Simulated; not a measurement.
Born–Oppenheimer molecular dynamics of CH$_{5}$Cl$_{2}$Ga (9 atoms, charge 0, multiplicity 1). It starts at the highest image of a converged band. Of that band: Neighbouring images differ by up to 1.2 eV, so the band resolves the path poorly. A vibrational analysis at the climbing image gives one clearly imaginary mode, 1518i cm⁻¹: a first-order saddle point.

Theory: RHF/def2-SVP.

| Quantity | Value |
| --- | --- |
| ensemble | NVE (velocity Verlet) |
| time step | 0.5 fs |
| steps asked | 200 |
| starting velocities drawn for | 300 K |
| seed | 10776 |

First frame:

```xyz
9
Properties=species:S:1:pos:R:3
Ga -0.034 0.436 -0.171
Cl -0.009 -0.112 2.291
C 1.714 0.051 -0.970
H 1.921 -1.017 -0.895
H 1.720 0.330 -2.025
H 2.506 0.596 -0.456
Cl -1.954 -0.154 -0.955
H -0.236 1.891 0.711
H -0.178 1.236 1.579
```

Question: How far do the bonds stretch over the last three quarters of this one trajectory? (Pairs bonded in most of those frames.)

Answer: 
| bond | mean (Å) | spread (Å) | shortest | longest |
| --- | --- | --- | --- | --- |
| Ga1–Cl2 | 2.224 | 0.205 | 1.92 | 2.55 |
| Ga1–C3 | 1.977 | 0.053 | 1.88 | 2.08 |
| Ga1–Cl7 | 2.153 | 0.036 | 2.10 | 2.21 |
| C3–H4 | 1.097 | 0.017 | 1.07 | 1.12 |
| C3–H5 | 1.093 | 0.014 | 1.07 | 1.12 |
| C3–H6 | 1.091 | 0.013 | 1.07 | 1.12 |
| H8–H9 | 0.750 | 0.026 | 0.71 | 0.79 |

Mean temperature of the second half: 1794 K. The conserved energy stayed within 0.21 meV per atom of its start (net change 0.052 meV per atom), so the integration is sound. The kinetic energy rose, since the run started high on the potential surface and went downhill. It ends in pieces (CH3Cl2Ga + H2), so much of that is their flight and rotation, not heat. A run of 0.1 ps of so small a system gives no equilibrium averages. The orbitals stay closed-shell, which can raise the energy where a bond breaks towards radicals; this wasn't checked here.

Run time: 3.5 min on 2 threads of Intel(R) Xeon(R) 6975P-C (Granite Rapids), with other jobs on the host, peak memory 0.26 GiB.
